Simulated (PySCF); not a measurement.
## Ionisation energy of Es⁵⁷⁺ by level of theory

Es⁵⁷⁺ [Kr] 4d6 [4d3/2^4 4d5/2^2, M_J = 4] → Es⁵⁸⁺ [Kr] 4d5 [4d3/2^4 4d5/2^1, M_J = 5/2], as a difference of total energies. Computed with PySCF 2.14 in an even-tempered Gaussian basis (16 s from 9.6 bohr⁻², ratio 2.8; 14 p from 12 bohr⁻², ratio 2.8; 9 d from 12 bohr⁻², ratio 2.8; 3 f from 49 bohr⁻², ratio 3), with the two-component X2C-1e Hamiltonian. Correlated levels: [Ar] 3d10 frozen; the 90 highest virtual spinors dropped. "Screened" scales the spin-orbit matrix elements by Boettger's factors to mimic the two-electron term; Breit and QED terms are absent.

```tsv
method	ionisation energy (eV)
GHF (spin-free)	3639.6
GMP2 (spin-free)	3640.0
GHF (screened spin-orbit)	3614.3
GMP2 (screened spin-orbit)	3613.9
```

Breit and QED terms and the two-electron picture change are absent.

The spin-free rows relax to the high-spin LS determinant and lack the spin-orbit shift.

The labels give the starting determinants; with spin-orbit coupling the two ends relaxed to ⟨J²⟩ = 20.00, ⟨L²⟩ = 14.02, ⟨S²⟩ = 2.91 and ⟨J²⟩ = 8.75, ⟨L²⟩ = 7.39, ⟨S²⟩ = 2.82.

For comparison: 3616 ± 6 eV (theoretical estimate listed by NIST; NIST Atomic Spectra Database, ionization energies).
